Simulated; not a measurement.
cyclo-(H2SiNMe)2 (C2H10N2Si2), 16 atoms. Hardware: 2 threads of AMD EPYC 7R13 on a shared host.

Correlated methods freeze 14 core orbitals.

(1) How many basis functions does each of these runs have, and roughly what does it cost? r2SCAN-D4/def2-SVP, charge 1 doublet, relaxation, 4 steps; PBE-D4/def2-SVP, charge 0 singlet, energy, from earlier orbitals; BLYP-D4/def2-TZVP, charge 0 singlet, energy, from earlier orbitals; MP2/def2-TZVP, charge 0 singlet, energy, from earlier orbitals; PBE-D4/def2-TZVP, charge 1 doublet, energy, from earlier orbitals; PBE0-D4/def2-TZVP, charge 0 singlet, energy, from earlier orbitals; PBE0-D4/def2-TZVP, charge 0 triplet at the geometry of the charge 0 singlet, energy; PBE-D4/def2-TZVP, charge 0 singlet, energy and forces, from earlier orbitals; PBE0-D4/def2-SVP, charge 0 singlet, energy, from earlier orbitals; PBE0-D4/def2-TZVP, charge 1 doublet at the geometry of the charge 0 singlet, energy; PBE-D4/def2-TZVP, charge 0 triplet at the geometry of the charge 0 singlet, energy, from earlier orbitals; BLYP-D4/def2-TZVP, charge 1 doublet at the geometry of the charge 0 singlet, energy, from earlier orbitals.

## Answers

(1) Other jobs shared the machine, so times can vary by a factor of up to 3. A dash marks memory too small to be measured apart from the calling script's.

```tsv
run	functions	fitting or Cholesky vectors	wall time	peak host memory (GiB)
PBE-D4/def2-SVP, charge 0 singlet, energy, from earlier orbitals	142	1632	2.1 s	–
PBE0-D4/def2-SVP, charge 0 singlet, energy, from earlier orbitals	142	1632	2.9 s	–
BLYP-D4/def2-TZVP, charge 0 singlet, energy, from earlier orbitals	258	1614	3.7 s	–
PBE-D4/def2-TZVP, charge 0 singlet, energy and forces, from earlier orbitals	258	1614	4.8 s	–
PBE0-D4/def2-TZVP, charge 0 singlet, energy, from earlier orbitals	258	1646	6 s	0.81
MP2/def2-TZVP, charge 0 singlet, energy, from earlier orbitals	258	1721	7 s	0.74
BLYP-D4/def2-TZVP, charge 1 doublet at the geometry of the charge 0 singlet, energy, from earlier orbitals	258	1614	7.5 s	–
PBE-D4/def2-TZVP, charge 1 doublet, energy, from earlier orbitals	258	1614	7.5 s	–
PBE-D4/def2-TZVP, charge 0 triplet at the geometry of the charge 0 singlet, energy, from earlier orbitals	258	1614	9 s	–
r2SCAN-D4/def2-SVP, charge 1 doublet, relaxation, 4 steps	142	1632	19 s	–
PBE0-D4/def2-TZVP, charge 1 doublet at the geometry of the charge 0 singlet, energy	258	1646	24 s	1.1
PBE0-D4/def2-TZVP, charge 0 triplet at the geometry of the charge 0 singlet, energy	258	1646	42 s	1.5
```
